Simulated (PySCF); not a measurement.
**Dipole moment and polarisability of `C#CC1=CC=CC1`**

Species: C₇H₆.
Cartesian coordinates in Å at the GFN2-xTB level; atoms count from 1:
```
atom  x, y, z in Å
C1     3.0650    0.2725    0.0462
C2     1.8700    0.2416   -0.0860
C3     0.4791    0.1787   -0.2301
C4    -0.3551    1.1368   -0.6953
C5    -1.7070    0.6403   -0.6700
C6    -1.7169   -0.6153   -0.1965
C7    -0.3244   -1.0377    0.1328
H8     4.1072    0.3115    0.1554
H9    -0.0702    2.1168   -1.0340
H10   -2.5591    1.2143   -0.9887
H11   -2.5697   -1.2545   -0.0576
H12   -0.2120   -1.2936    1.1888
H13   -0.0114   -1.9110   -0.4438
```

Level: wB97X-D/def2-SVPD (PySCF), static field, nuclei fixed, core orbitals frozen in the response. The polarisability tensor in these axes (au):

```
x   120.00   1.09   8.03
y     1.09  71.62  -7.96
z     8.03  -7.96  54.24
```

What are the eigenvalues, a third of the trace, and Δα (Δα² = ½Σ(αi − αj)² over the three pairs)?

Principal values 50.26, 74.65 and 120.97 au; mean 81.96 au = 12.14 Å³ = 13.51 × 10⁻⁴⁰ C²·m²/J; Δα = 62.21 au (76 % of the mean).

What is the dipole moment, and where does it point?

(-0.69, -0.43, 0.08) D, 0.81 D in size, pointing from the negative to the positive side. Measured along this direction, the outermost atoms are H8 at the negative end and H11 at the positive end.

Rayleigh depolarisation ratio (linearly polarised light, static tensor)?

ρ = 3Δα²/(45ᾱ² + 4Δα²) = 11610.9/(302262 + 15481.2) = 0.0365.

What would n − 1 = 2πNα be for an ideal gas of these molecules at 500 K and 1 atm, electronic part alone?

N = p/kT = 1.4678 × 10¹⁹ cm⁻³, so n − 1 = 2π × N × 12.14 × 10⁻²⁴ cm³ = 1120 × 10⁻⁶ at long wavelengths, for an ideal gas.

Estimate the molar refractivity from the static electronic polarisability.

Lorentz–Lorenz: R = (4π/3)N_A α = 2.5225 cm³/(mol·Å³) × 12.14 Å³ = 30.6 cm³/mol, in the limit of long wavelengths.

What are the principal values of the traceless quadrupole moment, Θ = ½Σq(3rr − r²1), about the centre of nuclear charge?

-6.96, 2.21, 4.75 D·Å. The values depend on the origin, since the dipole doesn't vanish. The electronic extent ⟨r²⟩ about the same centre is 745 bohr², a root-mean-square distance of 2.09 Å for the 48 electrons.

Form Σ f/ω² (atomic units) for the 8 lowest TDDFT singlets, given as eV and f, and set it beside the mean polarisability, which is this sum over all singlets: 4.49, 0.2640; 5.38, 0.0000; 5.98, 0.0000; 6.35, 0.0095; 6.52, 0.0053; 6.58, 0.0451; 7.11, 0.0007; 7.47, 0.0025.

They add up to 10.77 au, 13.1 % of the 81.96 au; the largest single term is 9.69 au, from the state at 4.49 eV. Terms in order: 9.69, 0.00, 0.00, 0.18, 0.09, 0.77, 0.01, 0.03 au. Higher excitations give the rest. The strengths listed sum to 0.327.

Isolated species at its GFN2-xTB geometry, gas phase.

The TDDFT wB97X-D/def2-SVPD run behind this (13 atoms in its input) needed 27 s of wall time on one thread (processor not recorded).
